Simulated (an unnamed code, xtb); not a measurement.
PBE against B3LYP (VWN5) for C2H5FSi2 (SMILES FC1=C([SiH3])[SiH2]1), multiplicity 1. Each level is taken at its own relaxed geometries (xtb for GFN2-xTB; the unnamed code for the rest; where no basis is named, def2-TZVP; DFT functionals carry a dispersion term only where D3 is named).

The structure compared is the lowest at B3LYP (VWN5) among those that both levels reach and that pass the checks made (modes over 15 cm⁻¹, clear bonding, no singlet with degenerate open orbitals and, where defined, T1 under 0.022 for singlets or 0.03 for open shells and <S²> within 0.1 of the pure value). Its geometry at B3LYP (VWN5):

```xyz
10

F     -1.2765    -2.0958    -0.7723
C     -1.1291    -0.8537    -0.3097
C     -0.0727    -0.0993    -0.0365
Si     1.7791    -0.1062    -0.0540
Si    -1.7038     0.7338     0.2877
H      2.3143    -1.3986    -0.5409
H      2.2743     0.1443     1.3199
H      2.2561     0.9861    -0.9343
H     -2.2116     0.9177     1.6635
H     -2.2300     1.7717    -0.6236
```
Charge 0, spin multiplicity 1.

```tsv
quantity	GFN2-xTB	PBE	B3LYP (VWN5)	PBE − B3LYP (VWN5)
Cs saddle (mode on H atoms) above the Cs minimum (kcal/mol)	0.2	0.4	0.5	0.0
mean C–C bond (Å)	1.340	1.337	1.327	+0.010
shortest C–Si bond (Å)	1.851	1.803	1.791	+0.012
longest C–Si bond (Å)	1.902	1.873	1.860	+0.013
mean F–C bond (Å)	1.345	1.339	1.334	+0.005
mean Si–H bond (Å)	1.461	1.494	1.480	+0.014
highest mode (cm⁻¹)	2340	2182	2245	-63
harmonic zero-point energy (kcal/mol)	32.57	33.51	34.71	-1.20
```

Energy differences are electronic, without zero-point terms. The ab initio and DFT runs are restricted. Only some starts were tried; other isomers or loose complexes may lie lower. Modes are matched by rank, not by symmetry. 

B3LYP (VWN5) is itself an approximate functional, so these are differences between two approximations. Differences are taken before rounding.
Bonds are judged by distance (1.2 times the sum of covalent radii, 1.32 for bridging hydrogen, 1.5 where pieces are held stiffly; atoms across a flat four-ring of two O, N, S or halogen bridges, and doubly bridged s-block atoms, are not joined).
